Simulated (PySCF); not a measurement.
A mixed set of molecules. The calculation used TDDFT PBE0/def2-SVPD, vertical, gas phase, core orbitals frozen in the response (PySCF 2.14.0, density-fitted response routines). Geometries: GFN2-xTB; one conformer of each isolated species. Triplets are in the Tamm–Dancoff approximation.

Question: Rank by computed lowest singlet excitation energy, lowest first.
A. `C[SiH2]C(F)(F)F`
B. `CC[C@H](C)CCl`
C. `C1(/C(=C\F)C(C=1)=C)Cl`
D. `C#CC1=CC(Cl)=PC=C1`
E. `CO[SiH2]C#C[SiH3]`
F. `C#CCN1C=CN=N1`

Answer: D (4.26 eV), C (4.79 eV), E (5.49 eV), F (5.67 eV), B (7.32 eV), A (8.33 eV).

```tsv
SMILES	S1 (eV)	α (au)	first f ≥ 0.01 (nm)	f (S1)	HOMO (eV)	S1 mainly
C#Cc1ccpc(Cl)c1	4.26	125.0	291	0.116	-7.03	H→L (53%)
C=C1C=C(Cl)/C1=C\F	4.79	90.3	259	0.119	-6.90	H→L (89%)
CO[SiH2]C#C[SiH3]	5.49	93.6	181	0.000	-8.13	H→L (83%)
C#CCn1ccnn1	5.67	73.5	188	0.004	-7.66	H→L (91%)
CC[C@H](C)CCl	7.32	76.0	154	0.002	-8.28	H→L (75%)
C[SiH2]C(F)(F)F	8.33	54.8	149	0.034	-9.35	H→L (93%)
```

H and L stand for HOMO and LUMO.

Mean S1 by what the SMILES shows (count): single bonds only 7.82 eV (2); a double or triple bond but no aromatic ring 5.14 eV (2); an aromatic ring 4.96 eV (2).

- `C#Cc1ccpc(Cl)c1`: Löwdin shares by element: HOMO carbon 37% or more, phosphorus 24% (atoms not listed hold the other 39%); LUMO carbon 38% or more, phosphorus 31% (atoms not listed hold the other 31%).
- `C=C1C=C(Cl)/C1=C\F`: Löwdin shares by element: HOMO carbon 52% or more, chlorine 12% (atoms not listed hold the other 36%); LUMO carbon 61% or more, chlorine 9% (atoms not listed hold the other 30%).
- `CO[SiH2]C#C[SiH3]`: Löwdin shares by element: HOMO carbon 61% or more, silicon 9% or more, oxygen 7% (atoms not listed hold the other 23%); LUMO carbon 50% or more, silicon 28% (atoms not listed hold the other 22%).
- `C#CCn1ccnn1`: Löwdin shares by element: HOMO nitrogen 83%, carbon 10% or more; LUMO nitrogen 48%, carbon 16% or more (atoms not listed hold the other 35%).
- `CC[C@H](C)CCl`: Löwdin shares by element: HOMO chlorine 68%, carbon 17% or more, hydrogen 4% or more; LUMO carbon 34% or more, chlorine 26% (atoms not listed hold the other 40%).
- `C[SiH2]C(F)(F)F`: Löwdin shares by element: HOMO fluorine 27% or more, carbon 23% or more, silicon 20% (atoms not listed hold the other 29%); LUMO silicon 34%, hydrogen 19% or more, carbon 18% or more (atoms not listed hold the other 29%).

Time and hardware: 6 timed runs behind this (TDDFT PBE0/def2-SVPD; inputs of 11 to 17 atoms) took 18 to 68 s of wall time each (median 43 s), on one thread of various Arm Neoverse and Intel Xeon processors (where recorded). Some hosts were shared, so the times are rough.
